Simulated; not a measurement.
`CB(C)C=O` + CH₃OH → `CB(C)CO` + `C=O`  (formal exchange of groups at a B–C bond)

Calculated with an electronic-structure code (gas phase, PBE0-D4/def2-TZVP geometries, no zero-point term in ΔE). CCSD(T)/CBS is the MP2 limit (def2-TZVPP, def2-QZVPP) plus CCSD(T) − MP2 in def2-TZVPP, frozen cores. This one scheme is used for every species. DFT in def2-TZVPP. One conformer a species, not always the lowest.

`CB(C)C=O`:

```xyz
12

C    -0.850    1.199    0.415
B    -0.041   -0.050   -0.052
C     1.515   -0.126   -0.075
C    -0.845   -1.347   -0.477
O    -1.182   -2.160    0.356
H    -1.247    1.687   -0.488
H    -0.255    1.943    0.947
H    -1.727    0.930    1.011
H     2.010    0.847   -0.050
H     1.927   -0.732   -0.886
H     1.790   -0.650    0.853
H    -1.095   -1.540   -1.553
```

CH₃OH:

Z-matrix (Å, degrees):
```
C
O 1 1.409
H 1 1.097 2 112.4
H 1 1.090 2 107.0 3 -118.5
H 1 1.097 2 112.4 3 123.0
H 2 0.959 1 108.5 3 -61.6
```

`CB(C)CO`:

```xyz
14

C    -0.595    0.813    1.149
B    -0.078    0.107   -0.152
C    -0.303    0.738   -1.567
C     0.699   -1.249   -0.054
O     0.843   -1.870    1.212
H     0.263    1.116    1.767
H    -1.196    1.707    0.974
H    -1.172    0.120    1.772
H     0.168    0.205   -2.395
H     0.033    1.781   -1.586
H    -1.382    0.785   -1.765
H     1.690   -1.091   -0.522
H     0.208   -1.974   -0.719
H     0.821   -1.188    1.886
```

`C=O`:

```xyz
4

C    -0.004    0.002   -0.001
O     1.051   -0.490    0.268
H    -0.121    0.726   -0.832
H    -0.927   -0.238    0.566
```

(1) Is it downhill or uphill in electronic energy at CCSD(T)/CBS, and by how much? (Best estimate.)

(2) What do these levels give: r2SCAN-D4, PBE0-D4, ωB97M-V, HF/def2-TZVPP, HF/def2-QZVPP, HF/CBS(def2)? (An estimate is asked.)

Largest T1 diagnostic among the species: 0.015.

Results:

(1) Computed: Nearly level: ΔE = -1.8 kJ/mol.

(2) Computed: r2SCAN-D4 -0.3, PBE0-D4 -1.0, ωB97M-V -3.5, HF/def2-TZVPP 5.1, HF/def2-QZVPP 5.1, HF/CBS(def2) 5.2 kJ/mol.

In def2-TZVPP, CCSD(T) changes the Hartree–Fock value by −8.1 kJ/mol (the triples alone add −0.4 kJ/mol) and MP2 changes it by −8.3 kJ/mol.

Wall-clock times of runs on species here (4 to 14 atoms): PBE0-D4/def2-TZVPP single point (4 runs), 0.35 to 8 s each on 2 to 4 threads; r2SCAN-D4/def2-TZVPP single point (4 runs), 0.75 to 9.5 s each on 2 to 4 threads; wB97M-V/def2-TZVPP single point (4 runs), 1.2 to 20 s each on 2 to 4 threads; CCSD(T)/def2-QZVPP single point (2 runs), 7 to 87 s each on 2 threads; PBE0-D4/def2-TZVP relaxation (4 runs), 4.1 s to 3.5 min each on 2 to 4 threads; CCSD(T)/def2-TZVPP single point (4 runs), 1 s to 6.5 min each on 2 to 4 threads. They ran on Arm Neoverse N1 or Intel Xeon at 2.5 GHz (where recorded). Some hosts were shared, so the times are rough. The program was a development build.
